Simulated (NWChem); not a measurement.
|  | SMILES | formula | geometry optimised at |
|---|---|---|---|
| A | CBN | CH6BN | PBE0/def2-SVP |
| B | CO[Te]O | CH4O2Te | PBE0/def2-SVP |
| C | C[O][Zn][OH] | CH4O2Zn | PBE0/def2-SVP |
| D | [CH3][AlH][NH2] | CH6AlN | PBE0/def2-SVP |

### Question
Rank by static isotropic polarisability, lowest first, as NWChem gives it at PBE/def2-SVPD; def2 core potentials past Kr. Flexible species stand in one conformer each, which need not be the lowest.

### Answer
A (40.1 bohr³), C (48.1 bohr³), D (53.4 bohr³), B (66.8 bohr³)
